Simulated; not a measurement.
Results of a calculation; reference values are marked as such.
Fl, 114 electrons, occupied as [Rn] 5f14 6d10 7s2 7p2 (a chosen configuration; the ground configuration is not known).

Code: a radial shooting solver on a logarithmic mesh with Libxc functionals. Model: scalar-relativistic Kohn-Sham, exchange-only r2SCAN, spin-polarised, spherical densities, finite nucleus; open shells are filled with parallel spins first (spin-orbit coupling, left out, can overturn this in heavy ions); meta-GGA in the generalised Kohn-Sham scheme; Fermi nuclear charge, rms radius 6.1 fm (estimated from 0.836 A^(1/3) + 0.57 fm).

Energy parts (hartree):
| part | energy |
|---|---|
| total | -49229.7611 |
| kinetic | 66243.7863 |
| electron-nucleus | -132177.0685 |
| Hartree | 17401.4622 |
| exchange | -697.9411 |

Orbitals (lengths in bohr, moments of r in powers of bohr):
orbital  occ.  eigenvalue (hartree)      <r^4>       <r>
1s up       1             -7424.377  5.537e-08  0.009467
1s down     1             -7424.377  5.537e-08  0.009467
2s down     1             -1526.989  6.644e-06   0.03978
2s up       1             -1526.989  6.644e-06   0.03978
2p up       3             -1131.610  8.425e-06   0.04059
2p down     3             -1131.610  8.425e-06   0.04059
3s up       1             -411.9064  0.0002377    0.1041
3s down     1             -411.9063  0.0002377    0.1041
3p up       3             -306.5047  0.0003653    0.1145
3p down     3             -306.5046  0.0003653    0.1145
3d up       5             -244.7783  0.0002979    0.1060
3d down     5             -244.7783  0.0002979    0.1060
4s up       1             -119.1502   0.004419    0.2221
4s down     1             -119.1500   0.004419    0.2221
4p up       3             -85.02129   0.007363    0.2507
4p down     3             -85.02107   0.007363    0.2507
4d up       5             -61.45316   0.009008    0.2593
4d down     5             -61.45295   0.009007    0.2593
4f up       7             -39.93660   0.008115    0.2459
4f down     7             -39.93640   0.008115    0.2459
5s up       1             -31.53614    0.06397    0.4387
5s down     1             -31.53545    0.06397    0.4387
5p up       3             -20.22276     0.1181    0.5089
5p down     3             -20.22230     0.1181    0.5089
5d up       5             -11.55493     0.1997    0.5720
5d down     5             -11.55432     0.1997    0.5720
6s up       1              -6.01004      1.077    0.8872
6s down     1              -6.00813      1.079    0.8875
5f up       7              -3.62930     0.4524    0.6725
5f down     7              -3.62839     0.4524    0.6725
6p down     3              -2.88156      2.750     1.111
6p up       3              -2.88090      2.758     1.111
6d up       5              -0.61726      13.53     1.558
6d down     5              -0.60941      11.87     1.530
7s up       1              -0.57032      48.89     2.218
7s down     1              -0.52753      39.28     2.127
7p up       2              -0.12077      404.9     3.636

The highest occupied level is 7p up at -3.286 eV. The electron density at the nucleus is 4.886e+07 e/bohr^3 (large components only). The spin density at the nucleus is -287.1 e/bohr^3 (1s -3.9, 2s 2.4, 3s 1.2, 4s 0.1, 5s 1.5, 6s 8.5, 7s -296.9). Spin moment in Bohr magnetons: 2. Summed over all electrons, <r^2> = 94.57 bohr^2, which gives a Langevin (diamagnetic) susceptibility term of -74.9 x 10^-6 cm^3/mol. The density falls to 0.001 e/bohr^3 at r = 4.89 bohr.

Timing: the calculation behind this took 0.34 s (wall time) on one thread (processor not recorded).
